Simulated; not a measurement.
`FC(F)(F)c1ccc(-c2ccc(-c3ccc(-c4ccc(-c5ccc(-c6ccc(C(F)(F)F)nc6)nc5)nc4)nc3)nc2)nc1`. Charge 0, multiplicity 3. Geometry r2SCAN-D4/def2-SVP, that of the neutral singlet; atoms count from 1.

Cartesian coordinates in Å:
```
F -12.506 1.024 -5.825
C -12.504 1.330 -4.517
F -13.452 0.587 -3.919
F -12.887 2.617 -4.414
C -11.155 1.106 -3.900
C -11.022 0.671 -2.579
C -9.745 0.522 -2.048
C -8.625 0.811 -2.853
C -7.237 0.675 -2.361
C -6.157 1.111 -3.150
C -4.860 0.978 -2.676
C -4.642 0.403 -1.408
C -3.294 0.226 -0.829
C -3.139 -0.327 0.455
C -1.868 -0.494 0.985
C -0.745 -0.112 0.224
C 0.639 -0.269 0.715
C 0.968 -0.931 1.910
C 2.299 -1.036 2.299
C 3.301 -0.471 1.487
C 4.735 -0.543 1.835
C 5.211 -0.978 3.082
C 6.580 -1.020 3.324
C 7.471 -0.628 2.308
C 8.941 -0.652 2.486
C 9.573 -1.209 3.608
C 10.964 -1.188 3.698
C 11.677 -0.607 2.648
C 13.189 -0.537 2.662
F 13.617 0.733 2.644
F 13.695 -1.121 3.766
F 13.716 -1.158 1.599
N 11.103 -0.072 1.568
C 9.777 -0.097 1.490
N 7.019 -0.199 1.115
C 5.712 -0.156 0.892
N 2.992 0.155 0.336
C 1.721 0.249 -0.031
N -0.890 0.425 -1.002
C -2.108 0.586 -1.501
N -5.674 -0.022 -0.655
C -6.911 0.109 -1.114
N -8.767 1.232 -4.124
C -9.987 1.373 -4.628
H -11.908 0.448 -1.978
H -9.626 0.191 -1.015
H -6.367 1.549 -4.129
H -4.025 1.323 -3.290
H -4.035 -0.613 1.010
H -1.753 -0.913 1.987
H 0.195 -1.382 2.537
H 2.551 -1.569 3.218
H 4.521 -1.268 3.879
H 6.944 -1.342 4.301
H 8.993 -1.670 4.411
H 11.485 -1.616 4.557
H 9.314 0.341 0.600
H 5.380 0.200 -0.089
H 1.506 0.763 -0.974
H -2.147 1.026 -2.505
H -7.698 -0.272 -0.451
H -10.055 1.709 -5.670
```

Single mean-field runs in def2-SVP are fitted with def2-universal-jkfit. At PBE0-D4/def2-SVP a singlet of charge 0 lies 2.69 eV below the triplet at the same geometry.

Estimate the Mulliken populations of the heavy atoms from the PBE0/def2-SVP orbitals of the program.


| atom | charge (e) | spin (α − β) |
| --- | --- | --- |
| F1 | -0.18 | 0.00 |
| C2 | 0.63 | 0.00 |
| F3 | -0.18 | 0.00 |
| F4 | -0.18 | 0.00 |
| C5 | -0.25 | 0.06 |
| C6 | 0.07 | -0.03 |
| C7 | -0.05 | 0.05 |
| C8 | 0.05 | -0.04 |
| C9 | -0.04 | 0.18 |
| C10 | 0.05 | -0.06 |
| C11 | -0.03 | 0.12 |
| C12 | 0.05 | -0.04 |
| C13 | -0.03 | 0.34 |
| C14 | 0.04 | -0.06 |
| C15 | -0.02 | 0.16 |
| C16 | 0.04 | 0.16 |
| C17 | -0.03 | 0.23 |
| C18 | 0.01 | 0.10 |
| C19 | -0.03 | -0.01 |
| C20 | 0.04 | 0.33 |
| C21 | -0.03 | -0.04 |
| C22 | 0.02 | 0.13 |
| C23 | -0.04 | -0.08 |
| C24 | 0.05 | 0.19 |
| C25 | -0.04 | -0.05 |
| C26 | 0.01 | 0.07 |
| C27 | 0.02 | -0.04 |
| C28 | -0.18 | 0.07 |
| C29 | 0.65 | 0.00 |
| F30 | -0.18 | 0.00 |
| F31 | -0.19 | 0.00 |
| F32 | -0.18 | 0.00 |
| N33 | -0.15 | -0.03 |
| C34 | 0.09 | 0.06 |
| N35 | -0.16 | -0.06 |
| C36 | 0.09 | 0.13 |
| N37 | -0.17 | -0.04 |
| C38 | 0.10 | 0.14 |
| N39 | -0.17 | 0.07 |
| C40 | 0.06 | -0.01 |
| N41 | -0.17 | 0.08 |
| C42 | 0.06 | -0.06 |
| N43 | -0.17 | 0.04 |
| C44 | 0.10 | -0.03 |
Mulliken values depend strongly on the basis.

Where does the spin sit?

Summed by element: F 0.01, C 1.98, N 0.06, H -0.04, of 2 unpaired in all. Largest on single atoms: C13 0.34, C20 0.33, C17 0.23.

And the Mayer bond orders between heavy atoms (over 0.3, the first 40 of 49)?

F1–C2 1.12 (1.34 Å); C2–F3 1.12 (1.34 Å); C2–F4 1.14 (1.35 Å); C2–C5 0.96 (1.50 Å); C5–C6 1.40 (1.40 Å); C5–C44 1.34 (1.40 Å); C6–C7 1.44 (1.39 Å); C7–C8 1.34 (1.41 Å); C8–C9 1.04 (1.48 Å); C8–N43 1.49 (1.35 Å); C9–C10 1.34 (1.41 Å); C9–C42 1.29 (1.41 Å); C10–C11 1.45 (1.39 Å); C11–C12 1.28 (1.41 Å); C12–C13 1.11 (1.48 Å); C12–N41 1.44 (1.35 Å); C13–C14 1.26 (1.41 Å); C13–C40 1.19 (1.41 Å); C14–C15 1.53 (1.39 Å); C15–C16 1.18 (1.41 Å); C16–C17 1.22 (1.48 Å); C16–N39 1.36 (1.35 Å); C17–C18 1.21 (1.41 Å); C17–C38 1.15 (1.41 Å); C18–C19 1.57 (1.39 Å); C19–C20 1.20 (1.41 Å); C20–C21 1.13 (1.48 Å); C20–N37 1.38 (1.35 Å); C21–C22 1.30 (1.40 Å); C21–C36 1.25 (1.41 Å); C22–C23 1.48 (1.39 Å); C23–C24 1.31 (1.41 Å); C24–C25 1.04 (1.48 Å); C24–N35 1.47 (1.35 Å); C25–C26 1.39 (1.40 Å); C25–C34 1.32 (1.41 Å); C26–C27 1.42 (1.39 Å); C27–C28 1.38 (1.40 Å); C28–C29 0.93 (1.51 Å); C28–N33 1.49 (1.33 Å).
